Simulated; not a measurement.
Reaction (redistribution): `C[CH2][In]([NH2])[NH2]` + `C[S][GeH]([F])[Cl]` → `C[CH2][In]([NH2])[Cl]` + `C[S][GeH]([NH2])[F]`

Program: an electronic-structure code. Geometries: PBE0-D4/def2-TZVP. ΔE: electronic, gas phase. CBS: MP2 limit from def2 TZ/QZ plus the TZ coupled-cluster correction, frozen cores. Functionals use def2-TZVPP. def2 core potentials past Kr. For Ge, In outer-core shells are correlated without core-valence functions, which leaves a few kJ/mol of doubt a bond. Scalar relativity is left out up to krypton. Each species was taken in one conformer, which may not be the lowest.

| level | ΔE (kJ/mol) |
| --- | --- |
| PBE0-D4 | -73.5 |
| MP2/def2-TZVPP | -71.4 |
| CCSD(T)/def2-TZVPP | -71.8 |
| SCS-MP2/def2-QZVPP | -71.3 |

Q: What does CCSD(T)/CBS give? (An estimate is asked.)

A: Computed: -71.6 kJ/mol. The listed levels differ from it by -1.9, 0.2, -0.2, 0.3 kJ/mol.

Largest T1 diagnostic among the species: 0.013.

In def2-TZVPP, CCSD(T) changes the Hartree–Fock value by +14.6 kJ/mol (the triples alone add +1.9 kJ/mol) and MP2 changes it by +15.0 kJ/mol. From PBE to PBE0 (25 % exact exchange), in def2-TZVPP and without D4, ΔE moves by −5.6 kJ/mol.

CCSD(T)/CBS has its own doubt, a few kJ/mol and more with outer-core shells, so smaller differences from it don't rank the levels.

Wall times of runs on species here (9 to 14 atoms): PBE0-D4/def2-TZVPP single point (4 runs), 3.8 to 23 s each on 2 to 4 threads, plus one NVIDIA H100 GPU for one of the runs; PBE0-D4/def2-TZVP vibrational analysis (2 runs), 2.3 to 5 min each on 4 threads. They ran on various AMD EPYC and Arm Neoverse processors. The hosts and some GPUs were shared, and the program was a development build.
